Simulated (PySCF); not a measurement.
CH12B4

Cartesian coordinates in Å; atom numbers follow the order of the lines, from 1:
```xyz
17

B    -0.3681    1.3272    1.2097
B    -0.8714   -0.6429    0.6416
B    -1.1531   -0.2173   -1.4072
B     0.5016   -0.0948   -0.0942
H     0.1432    1.4534    2.2610
H    -1.0995   -1.6052    1.2769
H    -1.1732   -1.1414   -2.1338
C     1.9969   -0.6757   -0.2017
H     2.0010   -1.6610   -0.6644
H     2.4429   -0.7927    0.7844
H     2.6749   -0.0503   -0.7839
H    -1.2752    0.3751    1.3480
H     0.5889    1.1560    0.3355
H    -1.7702   -0.5970   -0.3018
H     0.0899    0.1779   -1.3232
H    -0.9864    2.2384    0.7879
H    -1.7422    0.7503   -1.7347
```

Computed, not measured: GIAO PBE/def2-SVP magnetisability, rotational g tensor and spin-rotation constants, non-relativistic, gas phase (PySCF). Geometry: GFN2-xTB.

(1) How diamagnetic is it, and how anisotropic?

(2) Split it along the inertial axes a, b, c into diamagnetic and paramagnetic parts about the centre of mass, with the quadrupole moment.

(3) And the rotational g tensor?

Results:

(1) Isotropic -1179 × 10⁻³⁰ J/T², or -71.0 × 10⁻⁶ cm³/mol; principal values -1246, -1233, -1058 × 10⁻³⁰ J/T², anisotropy 182 × 10⁻³⁰ J/T² (root of half the summed squared differences of the principal values). The susceptibility is in cgs units.

(2) 
```csv
axis,χ (10⁻⁶ cm³/mol),diamagnetic (10⁻⁶ cm³/mol),paramagnetic (10⁻⁶ cm³/mol),summed x² of all electrons (Å²),quadrupole Θ (D Å)
a,-70.1,-353.6,283.5,76.2,+1.88
b,-74.3,-435.7,361.4,56.8,-2.02
c,-68.7,-564.1,495.5,26.5,+0.15
```
Anisotropies 2χaa − χbb − χcc = +2.7 and 2χbb − χaa − χcc = -9.8 × 10⁻⁶ cm³/mol. Θ is traceless in Buckingham's convention.

(3) 
| axis | rotational constant (GHz) | g | nuclear part | electronic part |
| --- | --- | --- | --- | --- |
| a | 4.8115 | +0.0029 | 0.6438 | -0.6408 |
| b | 3.7146 | +0.0136 | 0.6443 | -0.6308 |
| c | 2.6929 | +0.0011 | 0.6279 | -0.6268 |

Asymmetric top; isotopes 11B, 12C, 1H; no vibrational averaging.

Timing: the PySCF run behind this (17 atoms in its input) took 16 s of wall time on one thread of Arm Neoverse V2, with a peak memory of 0.42 GiB. The host was shared with other jobs, which can slow a run.
